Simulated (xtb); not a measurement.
Input for xtb:
```
$ xtb mol.xyz --gfn 2 --chrg 1 --opt vtight --json

# file mol.xyz
4

Cl     1.87279098    -0.41004523    -0.04917925
Si     0.01826076    -0.01957377    -0.01437333
Cl    -1.33873243    -1.38852772    -0.03485262
Cl    -0.53977424     1.86617823     0.01352351
```

Task: Predict the HOMO-LUMO gap from GFN2-xTB run with xtb 6.7.1.

Result: 4.76 eV

Task: Give the total energy at the end of the optimisation at the level GFN2-xTB.

Result: -15.0420 Eh
